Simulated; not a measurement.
Values are calculated unless marked as measured or tabulated.
Effect of the nuclear size on neutral oganesson, [Rn] 5f14 6d10 7s2 7p6. Code: a radial shooting solver on a logarithmic mesh with Libxc functionals. Model: Dirac Kohn-Sham, PBE, spin-unpolarised, spherical densities, finite nucleus; Fermi nuclear charge, rms radius 6.14 fm. The rms radius is varied about that value; shifts are against it.

rms radius (fm)  total energy shift (eV)  density at nucleus (e/bohr^3)  1s1/2 shift (meV)  2s1/2 shift (meV)  6s1/2 shift (meV)  6p1/2 shift (meV)  7s1/2 shift (meV)  7p1/2 shift (meV)  7p3/2 shift (meV)
5.1842                             -1480                      7.312e+07            -506000            -117000               -678               -132               -119              -16.1               4.67
5.7057                              -664                      6.597e+07            -228000             -52400               -305              -59.4              -53.5              -7.29               2.11
6.1352                                 0                      6.103e+07              0.000              0.000              0.000              0.000              0.000              0.000              0.000
6.3683                               359                      5.863e+07             123000              28300                165               32.2               28.9               3.95              -1.14
7.4911                              2080                      4.923e+07             713000             163000                949                187                166               23.0              -6.64

Slopes of the eigenvalues against <r^2> in GHz/fm^2, as finite differences over the two radii next to the reference (eigenvalue slopes, not the field-shift constants of lines): 1s1/2 1.06e+07, 2s1/2 2440000, 6s1/2 14200, 6p1/2 2770, 7s1/2 2490, 7p1/2 340, 7p3/2 -98.3.

Run times: 5 timed runs behind this needed 0.21 s of wall time each, on one thread (processor not recorded).
